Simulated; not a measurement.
Reactions of `C[Si]SC`.

Gas-phase electronic energies from the program, PBE0-D4/def2-TZVP geometries. CCSD(T)/CBS is the MP2 limit (def2-TZVPP, def2-QZVPP) plus CCSD(T) − MP2 in def2-TZVPP, frozen cores. Small cases extrapolate CCSD(T) itself. Elements past krypton have def2 core potentials. For Se, Sn outer-core shells are correlated without core-valence functions, which leaves a few kJ/mol of doubt a bond. Scalar relativity is left out up to krypton. Each species was taken in one conformer, which may not be the lowest.

Problem. Order these by ΔE at CCSD(T)/CBS, lowest first. (An estimate is asked.)
A. `C[Si]SC` + `CCC(C)CC` → `CCC(CC)CC` + `C[Si]S`
B. `C[Si]SC` + `C[O][SnH2][SeH]` → `C[O][SnH2][Se]C` + `CS[SiH]`
C. `C[Si]SC` + `CCCCN` → `CCCCNC` + `CS[SiH]`
D. `C[Si]SC` + `N[SiH](N)[SiH3]` → `CN[SiH](N)[SiH3]` + `C[Si]S`
E. `C[Si]SC` + `N[SiH](F)S` → `C[Si]N` + `CS[SiH](F)S`
F. `C[Si]SC` + `CC(F)S` → `C[Si]F` + `CSC(C)S`
G. `C[Si]SC` + H₂S → `CS[Si]S` + CH₄

Solution. G (-105.8 kJ/mol), F (-76.5 kJ/mol), A (-6.4 kJ/mol), E (+16.0 kJ/mol), D (+33.6 kJ/mol), B (+46.7 kJ/mol), C (+65.8 kJ/mol).

Largest T1 diagnostic: 0.016, for `CS[SiH]`.

Extrapolated directly: `C[Si]SC` + H₂S → `CS[Si]S` + CH₄.

Wall times of runs on species here: PBE0-D4/def2-TZVP vibrational analysis (11 runs), 1.7 s to 7.6 min each. They ran on 2 to 4 threads of various Arm Neoverse and Intel Xeon processors (where recorded). Some shared hosts; development build.
